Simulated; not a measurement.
Values are calculated unless marked as measured or tabulated.
Species: Bk+. Configuration: [Rn] 5f9 7s1 (the NIST ground configuration). Code: a radial shooting solver on a logarithmic mesh with Libxc functionals. Model: Dirac Kohn-Sham, XLYP, spin-unpolarised, spherical densities, finite nucleus; open shells fill j = l - 1/2 first; Fermi nuclear charge, rms radius 5.82 fm (estimated from 0.836 A^(1/3) + 0.57 fm).

Spin-orbit splittings of the eigenvalues, e(l+1/2) - e(l-1/2), with zeta = 2 splitting/(2l+1) and mean radii in bohr:

shell  occ.  splitting (eV)  zeta (eV)  <r> j=l-1/2  <r> j=l+1/2
2p        6            4998       3332      0.04176      0.05270
3p        6            1167      778.3       0.1271       0.1466
3d       10           229.4      91.77       0.1260       0.1317
4p        6           312.4      208.3       0.2909       0.3288
4d       10           56.35      22.54       0.3234       0.3344
4f       14           15.33      4.380       0.3190       0.3243
5p        6           78.62      52.41       0.6219       0.7023
5d       10           11.69      4.676       0.7745       0.8025
5f        9           1.446     0.4132        1.226        1.278
6p        6           12.07      8.046        1.493        1.767
6d        0          0.5624     0.2250        2.967        3.168
7p        0           1.007     0.6716        4.544        5.241

Cost: the calculation behind this took 0.2 s on one thread (processor not recorded).
